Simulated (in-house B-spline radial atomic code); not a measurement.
Configurations of Es5+, with energies counted from [Rn] 5f8. All numbers are computed (Dirac-Hartree-Fock, average of configuration; Fermi nucleus of rms radius 5.85048 fm) with a radial B-spline atomic code at the basis-set limit, not measured. Energies include first-order Breit, QED and recoil terms.

Occupations are held fixed; configurations that lie above the ionisation limit could autoionise.

```csv
configuration,E - E(ref) (eV),highest orbital,its <r> (bohr)
[Rn] 5f7 8s1,46.546,8s1/2,4.518
[Rn] 5f7 9s1,56.261,9s1/2,6.904
[Xe] 4f14 5d10 5f8 6s2 6p5 8s1,61.883,8s1/2,4.541
[Rn] 5f7 7g1,63.94,7g7/2,10.18
[Xe] 4f14 5d10 5f8 6s2 6p5 10s1,76.815,10s1/2,9.818
[Xe] 4f14 5d9 5f8 6s2 6p6 6g1,199.53,6g7/2,7.023
[Xe] 4f14 5d9 5f8 6s2 6p6 10p1,202.2,10p3/2,10.99
```

Task: Order these further configurations by energy, lowest first.
A. [Xe] 4f14 5d10 5f8 6s2 6p5 6g1
B. [Xe] 4f14 5d10 5f8 6s2 6p5 6d1
C. [Xe] 4f14 5d9 5f8 5g1 6s2 6p6
D. [Xe] 4f14 5d10 5f8 6s2 6p5 7g1
E. [Xe] 4f14 5d9 5f8 6s2 6p6 7g1

Result: B (36.208 eV), A (75.472 eV), D (79.136 eV), C (193.55 eV), E (203.2 eV).

Task: How far above the reference does [Xe] 4f14 5d9 5f8 6s2 6p6 7p1 lie?

Result: 174.04 eV; its least bound orbital is 7p3/2 with <r> = 3.193 bohr.

Task: How far above the reference does [Rn] 5f7 8d1 lie?

Result: 56.059 eV; its least bound orbital is 8d5/2 with <r> = 6.429 bohr.

Task: How far above the reference does [Xe] 4f14 5d9 5f8 6s2 6p6 10s1 lie?

Result: 200.84 eV; its least bound orbital is 10s1/2 with <r> = 9.774 bohr.

Time and hardware: 16 timed runs behind this needed 1.6 to 2.1 s of wall time each (median 1.9 s), on one thread (processor not recorded).
